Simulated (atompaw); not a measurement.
## As: PAW (atompaw) pseudisation with PBE, scalar-relativistic reference atom.

Input for atompaw 4.2.0.5:

```
As 33
GGA-PBE scalarrelativistic loggrid 1500 logderivrange -16 5 526
4 4 3 0 0 0
4 1 3
0 0 0
c
c
v
v
c
v
v
v
2
1.00 0.85 0.80 0.75
n
n
y
-1.9
n
custom rrkj gramschmidtortho besselshape
3 -0.5 ultrasoft
0.90
1.00
0.80
0.90
0.60
1.00
PWSCFOUT
UPFDX 0.0125d0 UPFXMIN -7.d0 UPFZMESH 33.d0
END
```

Command:

```bash
atompaw < As.input > As.log
```

The program printed (summary file):

```
[... start of the log left out ...]
   Valence                  :     -771.19715682734852

 PAW parameters:
       lmax =            2
         rc =    1.0008530161122575
        irc =          981
   rc_shape =   0.85250827065368007
    rc_vloc =   0.80358026334260413
    rc_core =   0.75109052002965648
   Vloc: Non norm-conserving form with l= 3;e=  -5.0000E-01
   Projector type: RRKJ pseudization + Gram-Schmidt ortho.
   Bessel compensation charge shape zeroed at   8.5251E-01

 Number of basis functions     6
 No.   n  nodes  l      Energy         Cp coeff         Occ
  1    3    2    0   -0.1398721E+02  0.1000000E+01  0.2000000E+01
  2    4    3    0   -0.1065307E+01 -0.5340671E-01  0.2000000E+01
  3    3    1    1   -0.9825115E+01  0.1000000E+01  0.6000000E+01
  4    4    2    1   -0.3818266E+00 -0.5422037E+00  0.3000000E+01
  5    3    0    2   -0.2987393E+01  0.1000000E+01  0.1000000E+02
  6  999    1    2   -0.1900000E+01  0.4985270E+00  0.0000000E+00

 Eigenvalues of overlap operator (in the basis of projectors):
    1       -8.83918774E-02
    2       -1.94645883E-02
    3        1.38700422E-01
    4        9.35629812E-01
    5        2.32950080E+01
    6        2.84973911E+01

The overlap operator has at least one negative eigenvalue!
It might be not positive definite...
Program is stopping.
This probably means that your projectors are too similar
or that your PAW basis is incomplete.
Advice: try to change your input parameters (f.i. : reference energies).
```

The run stopped because the overlap operator built from these waves and projectors is not positive definite.

The run took about 7.5 s on one core of a shared server CPU.
